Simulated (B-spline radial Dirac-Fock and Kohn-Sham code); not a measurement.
## Magnetic form factor of the 4f shell of At³⁷⁺

System: At³⁷⁺ in the configuration [Kr] 4d10 4f2.

Method: relativistic Hartree-Fock (Dirac-Fock) wave functions, averaged over the configuration. Computed with a radial finite-basis atomic code. ⟨j_K⟩ is the integral of the 4f radial density with the spherical Bessel function j_K(4πsr), s = sin θ/λ.

Hund's rules give S = 1, L = 5, J = 4 for 4f2, so g = 0.800, and the dipole approximation is F = ⟨j0⟩ + C₂⟨j2⟩ with C₂ = (2 − g)/g = 1.500.

| s (Å⁻¹) | ⟨j0⟩ | ⟨j2⟩ | ⟨j4⟩ | ⟨j6⟩ | F (dipole) |
| --- | --- | --- | --- | --- | --- |
| 0 | 1.0000 | 0.0000 | 0.0000 | 0.0000 | 1.0000 |
| 0.05 | 0.9975 | 0.0010 | 0.0000 | 0.0000 | 0.9990 |
| 0.1 | 0.9902 | 0.0039 | 0.0000 | 0.0000 | 0.9961 |
| 0.15 | 0.9780 | 0.0088 | 0.0000 | 0.0000 | 0.9911 |
| 0.2 | 0.9612 | 0.0154 | 0.0001 | 0.0000 | 0.9843 |
| 0.25 | 0.9401 | 0.0237 | 0.0002 | 0.0000 | 0.9756 |
| 0.3 | 0.9148 | 0.0335 | 0.0005 | 0.0000 | 0.9650 |
| 0.35 | 0.8858 | 0.0446 | 0.0008 | 0.0000 | 0.9526 |
| 0.4 | 0.8534 | 0.0568 | 0.0014 | 0.0000 | 0.9385 |
| 0.45 | 0.8180 | 0.0698 | 0.0021 | 0.0000 | 0.9228 |
| 0.5 | 0.7801 | 0.0836 | 0.0032 | 0.0001 | 0.9054 |
| 0.6 | 0.6985 | 0.1120 | 0.0061 | 0.0002 | 0.8664 |
| 0.7 | 0.6122 | 0.1400 | 0.0105 | 0.0005 | 0.8223 |
| 0.8 | 0.5248 | 0.1662 | 0.0164 | 0.0010 | 0.7741 |
| 0.9 | 0.4394 | 0.1889 | 0.0238 | 0.0019 | 0.7227 |
| 1 | 0.3584 | 0.2071 | 0.0326 | 0.0031 | 0.6691 |
| 1.1 | 0.2839 | 0.2204 | 0.0423 | 0.0049 | 0.6146 |
| 1.2 | 0.2173 | 0.2284 | 0.0528 | 0.0073 | 0.5599 |
| 1.4 | 0.1097 | 0.2294 | 0.0741 | 0.0139 | 0.4538 |
| 1.6 | 0.0357 | 0.2140 | 0.0932 | 0.0227 | 0.3568 |

Radial moments of the shell: ⟨r²⟩ = 0.1340, ⟨r⁴⟩ = 0.02862, ⟨r⁶⟩ = 0.008956 in powers of bohr.
